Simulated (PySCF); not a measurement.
Molecule: `InChI=1S/C7H9N/c8-6-7-4-2-1-3-5-7/h1-5H,6,8H2`.

Cartesian coordinates in Å; atom numbers follow the order of the lines, from 1:
```xyz
17

N     2.7530   -0.1228    0.4553
C     1.8364    0.9048   -0.0118
C     0.3891    0.4788   -0.1032
C    -0.1127   -0.1145   -1.2676
C    -1.4260   -0.5766   -1.3286
C    -2.2629   -0.4505   -0.2203
C    -1.7786    0.1421    0.9453
C    -0.4643    0.6020    0.9995
H     2.6937   -0.9356   -0.1566
H     2.4547   -0.4539    1.3719
H     2.1792    1.2499   -1.0011
H     1.9196    1.7738    0.6614
H     0.5371   -0.2096   -2.1432
H    -1.8010   -1.0326   -2.2483
H    -3.2940   -0.8087   -0.2671
H    -2.4308    0.2519    1.8153
H    -0.0918    1.0730    1.9146
```

Geometry PBE0-D3(BJ)/def2-SVP throughout; GIAO in PySCF 2.14, gas phase, one conformer, non-relativistic; equivalent atoms averaged; functional PBE0.

For orientation, pcSseg-1 gives these absolute shieldings σ: N1 207.2, C3 31.9, C4/C8 51.3, C5/C7 49.6, C6 52.1, C2 132.1, H13/H17 23.97, H11/H12 27.70, H9/H10 30.94 ppm.

A run gave: N1 206.9, C3 34.0, C4/C8 55.3, C5/C7 53.5, C6 56.2, C2 135.1, H13/H17 24.07, H11/H12 27.91, H9/H10 31.20 ppm (absolute shieldings σ).

Which basis set was used in that run?
A. 6-31G*
B. pcSseg-0
C. aug-cc-pVDZ
D. def2-SVP
E. 6-311+G(2d,p)

## Answers

E. C3 tells them apart best: 6-311+G(2d,p) gives 34.0, pcSseg-0 gives 42.0, def2-SVP gives 49.0, aug-cc-pVDZ gives 46.6, 6-31G* gives 55.8 ppm.

Wall time of the runs with 17 atoms in the input: PBE0/pcSseg-0 NMR shielding, 8.3 s; PBE0/6-31G* NMR shielding, 14 s; PBE0/def2-SVP NMR shielding, 17 s; PBE0/pcSseg-1 NMR shielding, 18 s; PBE0/6-311+G(2d,p) NMR shielding, 37 s; PBE0/aug-cc-pVDZ NMR shielding, 41 s. They ran on one thread (processor not recorded). Each time covers all that its run computed.
